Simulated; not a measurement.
A set of 12 reactions (ligand exchange), with CCSD(T)/CBS values in kJ/mol:

```tsv
reaction	ΔE
`N[SiH2][SiH2][SiH3]` + `O[SiH2]O` → `O[SiH2]O[SiH2][SiH3]` + `N[SiH3]`	-92.1
`F[SiH2]C[SiH2]F` + `CN[SiH2]Cl` → `CN([SiH2]F)[SiH2]Cl` + `C[SiH2]F`	-65.0
`C=CCC[SiH3]` + `N[AsH2]` → `N[AsH][SiH3]` + `C=CCC`	-35.3
`F[SiH2][CH2][GeH3]` + `CSS` → `CS[S][GeH3]` + `C[SiH2]F`	-54.9
`CO[SiH2]C` + `C[SiH](S)Cl` → `C[SiH2]S[SiH](C)Cl` + CH₃OH	20.0
`[CH3][AlH][SiH2][AlH2]` + `O=C[TeH]` → `O=C[Te][SiH2][AlH2]` + `[CH3][AlH2]`	-67.0
`BS[SiH2]C` + H₂Te → `C[SiH2][TeH]` + `BS`	-10.9
`O[Si](F)(F)[SiH3]` + `OBN[SiH3]` → `OBN([SiH3])[SiH3]` + `O[SiH](F)F`	-60.1
`[SiH3][Se][GeH3]` + `NN[SiH3]` → `NN([SiH3])[SiH3]` + `[GeH3][SeH]`	13.3
`FBN[SiH3]` + `N[SiH2]S` → `N[SiH2]S[SiH3]` + `NBF`	-22.0
`N[SiH2][SiH2][SiH3]` + `[NH2][Cd][OH]` → `[NH2][Cd][O][SiH3]` + `N[SiH2][SiH3]`	-99.8
`CO[SiH2][GeH3]` + `O[AsH2]` → `O[AsH][GeH3]` + `CO[SiH3]`	-19.9
```

Program: an electronic-structure code. Geometries: PBE0-D4/def2-TZVP. ΔE: electronic, gas phase. CCSD(T)/CBS is the MP2 limit (def2-TZVPP, def2-QZVPP) plus CCSD(T) − MP2 in def2-TZVPP, frozen cores. This one scheme is used for every species. Functionals use def2-TZVPP. B3LYP here is the variant with VWN-RPA as its local correlation; programs differ in this. def2 core potentials past Kr. For As, Cd, Ge, Se, Te outer-core shells are correlated without core-valence functions, which leaves a few kJ/mol of doubt a bond. Scalar relativity is left out up to krypton. One conformer a species, not always the lowest. Close contacts that the SMILES don't draw, and that count in the energies: Al···Te 2.86 Å in `O=C[Te][SiH2][AlH2]`.

(1) Give the mean, mean absolute and largest difference (level minus CCSD(T)/CBS, kJ/mol) for: PBE-D4, PBE0-D4, ωB97M-V, B2PLYP, PBE0, B3LYP, HF/def2-TZVPP, MP2/def2-TZVPP, SCS-MP2/def2-TZVPP, CCSD(T)/def2-TZVPP, HF/def2-QZVPP, MP2/def2-QZVPP, SCS-MP2/def2-QZVPP, HF/CBS(def2). (Estimate.)

The largest T1 diagnostic in the set is 0.016, for `O=C[TeH]` (customary mark 0.02).

CCSD(T)/CBS is a level of theory with its own doubt, and the functionals carry their triple-zeta basis error, so these figures describe this set and don't rank the functionals.

Results:

(1) Computed: 
| level | mean | mean absolute | largest |
| --- | --- | --- | --- |
| PBE-D4 | 5.7 | 11.3 | 27.9 |
| PBE0-D4 | 3.8 | 8.3 | 17.1 |
| ωB97M-V | -0.2 | 2.1 | -5.2 |
| B2PLYP | 0.4 | 4.8 | 11.3 |
| PBE0 | 5.3 | 8.6 | 19.6 |
| B3LYP | 3.4 | 6.8 | 21.6 |
| HF/def2-TZVPP | -1.6 | 13.2 | -38.1 |
| MP2/def2-TZVPP | -3.8 | 4.3 | -11.1 |
| SCS-MP2/def2-TZVPP | -3.1 | 6.0 | -16.9 |
| CCSD(T)/def2-TZVPP | 0.8 | 3.2 | 9.5 |
| HF/def2-QZVPP | -1.8 | 13.9 | -38.9 |
| MP2/def2-QZVPP | -4.3 | 4.6 | -13.1 |
| SCS-MP2/def2-QZVPP | -3.5 | 5.3 | -14.2 |
| HF/CBS(def2) | -1.8 | 14.0 | -39.0 |

Wall-clock times of runs on species here (3 to 15 atoms): PBE-D4/def2-TZVPP single point (46 runs), 0.3 to 6 s each on 2 to 4 threads, plus one NVIDIA H100 GPU for 2 of the runs; wB97M-V/def2-TZVPP single point (46 runs), 0.95 to 19 s each on 2 to 4 threads, plus one NVIDIA H100 GPU for 2 of the runs; PBE0-D4/def2-TZVP relaxation (46 runs), 1.4 s to 2.9 min each on 2 to 4 threads, plus one NVIDIA H100 GPU for 3 of the runs; PBE0-D4/def2-TZVP vibrational analysis (37 runs), 1.5 s to 3.6 min each on 2 to 4 threads, plus one NVIDIA H100 GPU for one of the runs. They ran on various AMD EPYC, Arm Neoverse and Intel Xeon processors (where recorded). Some hosts and some GPUs were shared with other jobs. The program was a development build.
